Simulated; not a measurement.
Th, 90 electrons, occupied as [Rn] 6d2 7s2.

All-electron calculation, scalar-relativistic Kohn-Sham, LDA (Slater exchange, Perdew-Wang correlation), spin-polarised, spherical densities, point nucleus; open shells are filled with parallel spins first (spin-orbit coupling, left out, can overturn this in heavy ions); hard spherical wall at 15 bohr. Program: a radial shooting solver on a logarithmic mesh with Libxc functionals.

Energy parts (hartree):
| part | energy |
|---|---|
| total | -26434.2705 |
| kinetic | 30840.7847 |
| electron-nucleus | -66708.5794 |
| Hartree | 9873.7338 |
| exchange-correlation | -440.2096 |

Orbitals (lengths in bohr, moments of r in powers of bohr; r(90%) holds 90 % of the orbital's charge):
| orbital | occ. | eigenvalue (hartree) | r(90%) |
|---|---|---|---|
| 1s down | 1 | -4041.740 | 0.0260 |
| 1s up | 1 | -4041.740 | 0.0260 |
| 2s up | 1 | -749.5171 | 0.0924 |
| 2s down | 1 | -749.5162 | 0.0924 |
| 2p up | 3 | -627.1652 | 0.0897 |
| 2p down | 3 | -627.1643 | 0.0897 |
| 3s up | 1 | -187.8384 | 0.224 |
| 3s down | 1 | -187.8379 | 0.224 |
| 3p up | 3 | -153.6994 | 0.234 |
| 3p down | 3 | -153.6989 | 0.234 |
| 3d up | 5 | -123.1157 | 0.220 |
| 3d down | 5 | -123.1150 | 0.220 |
| 4s up | 1 | -47.19371 | 0.475 |
| 4s down | 1 | -47.19281 | 0.475 |
| 4p up | 3 | -36.03538 | 0.515 |
| 4p down | 3 | -36.03448 | 0.515 |
| 4d up | 5 | -24.48720 | 0.549 |
| 4d down | 5 | -24.48616 | 0.549 |
| 4f up | 7 | -12.11423 | 0.576 |
| 4f down | 7 | -12.11313 | 0.576 |
| 5s up | 1 | -10.41143 | 0.984 |
| 5s down | 1 | -10.40864 | 0.984 |
| 5p up | 3 | -7.00062 | 1.12 |
| 5p down | 3 | -6.99786 | 1.12 |
| 5d up | 5 | -3.34151 | 1.35 |
| 5d down | 5 | -3.33841 | 1.35 |
| 6s up | 1 | -1.70018 | 2.18 |
| 6s down | 1 | -1.68714 | 2.17 |
| 6p up | 3 | -0.87056 | 2.71 |
| 6p down | 3 | -0.84886 | 2.69 |
| 7s up | 1 | -0.17706 | 5.79 |
| 7s down | 1 | -0.15445 | 6.03 |
| 6d up | 2 | -0.12918 | 4.81 |
| 6d down | 0 | -0.10107 | 5.04 |
| 7p up | 0 | -0.05295 | 8.29 |
| 7p down | 0 | -0.04231 | 8.71 |
| 7d up | 0 | 0.03898 | 11.8 |
| 7d down | 0 | 0.04186 | 11.8 |

The highest occupied level is 6d up at -3.515 eV. Summed over all electrons, <r^2> = 109.3 bohr^2, which gives a Langevin (diamagnetic) susceptibility term of -86.5 x 10^-6 cm^3/mol. The density falls to 0.001 e/bohr^3 at r = 5.45 bohr.

Time and hardware: the calculation behind this needed 0.42 s of wall time on one thread (processor not recorded).
